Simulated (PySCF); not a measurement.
**Heteronuclear NMR**

Cartesian coordinates in Å; atom numbers follow the order of the lines, from 1:
```xyz
17

C    -1.519    1.474    0.801
Si   -0.887    0.208   -0.456
C    -1.679   -1.499   -0.238
N     0.843    0.005   -0.118
C     1.951    0.155   -0.879
C     3.001   -0.143   -0.047
N     2.489   -0.456    1.161
N     1.220   -0.367    1.114
H    -2.592    1.616    0.714
H    -1.304    1.141    1.813
H    -1.044    2.442    0.667
H    -0.919    0.698   -1.841
H    -1.325   -2.207   -0.982
H    -2.760   -1.446   -0.319
H    -1.436   -1.904    0.741
H     1.899    0.448   -1.906
H     4.055   -0.153   -0.233
```

Theory: geometry from GFN2-xTB, shieldings: GIAO PBE0/pcSseg-1, in PySCF 2.14.0 with density-fitted response routines (one averaged value for each set of equivalent atoms, one conformer, relativity neglected, in vacuum).

Q: What are the $^{29}$Si shifts?

A: 
```
atoms                  environment  σ (ppm)  δ (ppm)
  Si2  silicon bonded to 2 C, N, H    352.0     -9.4
```

Shieldings were converted by a linear fit to measured shifts: $^{29}$Si: δ = 279.94 − 0.822σ (rms 8.9 ppm, 72 shifts, 25.8 ppm with the 6 outliers that the fit left out vs TMS, solution or neat liquid). A few per cent of atoms miss by over 2 rms, more outside the fitted compound classes.

On a 300 MHz spectrometer $^{29}$Si resonates near 59.6 MHz, so 1 ppm is 59.6 Hz.

Q: What are the $^{15}$N shifts?

A: 
```tsv
atoms	environment	σ (ppm)	δ (ppm)
N8	pyridine-type nitrogen of an azole	-142.0	-17.3
N7	pyridine-type nitrogen of an azole	-132.6	-25.9
N4	pyrrole-type ring nitrogen	-2.7	-145.6
```

Shieldings were converted by a linear fit to measured shifts: $^{15}$N: δ = -148.07 − 0.921σ (rms 6.3 ppm, 71 shifts vs CH3NO2, solution or neat liquid). A few per cent of atoms miss by over 2 rms, more outside the fitted compound classes.

On a 300 MHz spectrometer $^{15}$N resonates near 30.4 MHz, so 1 ppm is 30.4 Hz.

The PBE0/pcSseg-1 NMR shielding run behind this (17 atoms in its input) took 78 s of wall time on one thread (processor not recorded).
